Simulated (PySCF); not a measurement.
Ranking problems on computed properties.

Species are written as SMILES; each is one conformer at its optimised geometry, gas phase, non-relativistic unless stated. Electronic properties by PySCF.

Dipoles, sizes and rotational constants follow the conformer. The torsions of the flexible species, by atom-mapped SMILES:
- `[CH2:1]=[N:2]/[N:3]=[C:4](/[CH3:5])[C:6]([F:7])([F:8])[F:9]`: C1–N2–N3–C4 106°, N3–C4–C6–F7 -5°
- `[NH2:1][PH2+:2][c:3]1[cH:4][cH:5][cH:6][n:7][cH:8]1`: N1–P2–C3–C4 149°, H–N1–P2–C3 36°, H–N1–P2–C3 180°
- `[F:1][SiH2:2][S:3][Si@H:4]([F:5])[CH:6]([F:7])[F:8]`: F1–Si2–S3–Si4 38°, Si2–S3–Si4–F5 176°, S3–Si4–C6–F7 -41°
- `[CH3:1][C:2](=[O:3])[CH:4]([CH3:5])[C:6]([CH3:7])=[O:8]`: C1–C2–C4–C5 -35°, C2–C4–C6–C7 90°
- `[CH2:1]=[CH:2][P+:3]([CH3:4])([CH3:5])[NH:6][CH3:7]`: C1–C2–P3–C4 -89°, C2–P3–N6–C7 67°
- `[CH3:1][C:2](=[O:3])[O:4][Si@@:5]([CH3:6])([OH:7])[SH:8]`: C1–C2–O4–Si5 -178°, C2–O4–Si5–C6 -86°, H–O7–Si5–O4 -44°, H–S8–Si5–O4 -152°
- `[NH2:1][Si@@H:2]([O:3][SiH3:4])[CH:5]1[CH2:6][CH2:7]1`: N1–Si2–O3–Si4 30°, N1–Si2–C5–C6 148°, H–N1–Si2–O3 46°, H–N1–Si2–O3 -174°

The conformers of `NC[Si@H]1CC[SiH2]O1`, `CO[Si@H]1CC[SiH2]N1` and `CO[C@@H]1CCC=CO1` aren't listed.

Task: Rank by lowest singlet excitation, highest first (TDDFT CAM-B3LYP/def2-SVPD at GFN2-xTB geometries).
A. `C=N/N=C(/C)C(F)(F)F`
B. `n1cccc(c1)[PH2+]N`
C. `NC[Si@H]1CC[SiH2]O1`
D. `CO[Si@H]1CC[SiH2]N1`
E. `F[SiH2]S[Si@H](F)C(F)F`
F. `CC(=O)C(C)C(C)=O`

Result: D (6.38 eV), E (5.94 eV), C (5.82 eV), A (4.85 eV), B (4.48 eV), F (4.22 eV).

Task: By how much do the two ends of that ranking differ?

Result: By 2.16 eV, between `CO[Si@H]1CC[SiH2]N1` and `CC(=O)C(C)C(C)=O`.

Task: Rank by lowest triplet excitation (Tamm–Dancoff), highest first (TDA CAM-B3LYP/def2-SVPD at GFN2-xTB geometries).
A. `CC(=O)O[Si@@](C)(O)S`
B. `CO[Si@H]1CC[SiH2]N1`
C. `C=C[P+](C)(C)NC`
D. `F[SiH2]S[Si@H](F)C(F)F`
E. `NC[Si@H]1CC[SiH2]O1`
F. `C=N/N=C(/C)C(F)(F)F`
G. `N[PH2+]c1cccnc1`

Result: B (6.08 eV), D (5.68 eV), E (5.53 eV), A (5.42 eV), C (4.27 eV), G (4.08 eV), F (3.67 eV).

Task: By how much do the two ends of that ranking differ?

Result: By 2.41 eV, between `CO[Si@H]1CC[SiH2]N1` and `C=N/N=C(/C)C(F)(F)F`.

Task: Rank by HOMO energy, lowest first (CAM-B3LYP/def2-SVPD at GFN2-xTB geometries).
A. `CO[Si@H]1CC[SiH2]N1`
B. `CC(=O)O[Si@@](C)(O)S`
C. `NC[Si@H]1CC[SiH2]O1`
D. `FC(F)(F)/C(=N\N=C)C`
E. `C=C[P+](C)(C)NC`
F. `F[SiH2]S[Si@H](F)C(F)F`
G. `N[PH2+]c1cccnc1`

Result: E (-13.55 eV), G (-12.97 eV), F (-9.43 eV), B (-8.81 eV), D (-8.68 eV), A (-8.50 eV), C (-7.80 eV).

Task: Rank by electronic spatial extent ⟨r²⟩ about the centre of nuclear charge, lowest first (CAM-B3LYP/def2-SVPD at GFN2-xTB geometries).
A. `CC(=O)O[Si@@](C)(O)S`
B. `F[SiH2]S[Si@H](F)C(F)F`
C. `C=N/N=C(/C)C(F)(F)F`
D. `N[PH2+]c1cccnc1`
E. `C=C[P+](C)(C)NC`

Result: E (985 bohr²), C (1149 bohr²), D (1209 bohr²), A (1507 bohr²), B (1685 bohr²).

Task: Rank by smallest rotational constant, highest first (GFN2-xTB).
A. `S([SiH2]F)[Si@H](F)C(F)F`
B. `N[Si@@H](O[SiH3])C1CC1`
C. `CN[P+](C)(C=C)C`
D. `C=N/N=C(/C)C(F)(F)F`

Result: C (1.545 GHz), D (1.030 GHz), B (0.807 GHz), A (0.647 GHz).

Task: Rank by static isotropic polarisability, highest first (CAM-B3LYP/def2-SVPD at GFN2-xTB geometries).
A. `CC(=O)O[Si@@](C)(O)S`
B. `CC(=O)C(C)C(C)=O`
C. `N[PH2+]c1cnccc1`
D. `[SiH2](S[Si@H](F)C(F)F)F`
E. `NC[Si@H]1CC[SiH2]O1`
F. `CO[C@@H]1CCC=CO1`
G. `C=C[P+](C)(C)NC`
H. `C=N/N=C(/C)C(F)(F)F`

Result: E (93.2 au), A (89.5 au), C (86.6 au), G (84.3 au), D (82.4 au), F (77.4 au), B (75.8 au), H (73.5 au).

Wall times: TDDFT B3LYP/def2-SVPD (18 atoms), 99 s; TDDFT CAM-B3LYP/def2-SVPD (9 runs, 12 to 20 atoms), 52 s to 2.3 min each. They ran on one thread of various Arm Neoverse and Intel Xeon processors (where recorded). This isn't a like-for-like benchmark. Some hosts were shared, so the times are rough.
